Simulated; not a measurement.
Question: Name a neutral molecule of C, N, Si and H with HOMO energy (ωB97M-V/def2-TZVPP) between -8.90 and -8.60 eV and LUMO energy (PBE0/def2-TZVPP) between -1.20 and -0.90 eV (PBE0-D4/def2-TZVP geometry).

Answer: `C/C([SiH3])=N\[SiH3]` (-8.88 eV, -1.20 eV); `C=C[SiH]1CN1` (-8.79 eV, -0.91 eV); `NC1N=C1[SiH3]` (-8.81 eV, -1.13 eV); `[SiH3][SiH]1C=N1` (-8.81 eV, -1.01 eV); `C[SiH2][SiH]1C=N1` (-8.66 eV, -0.90 eV). Other molecules can fit too; these were computed, each in one conformer that needn't be the lowest.

Wall-clock time of a run on species here: PBE0-D4/def2-TZVP vibrational analysis, 2.5 min. It ran on 2 threads of Arm Neoverse V1. Shared host; development build.
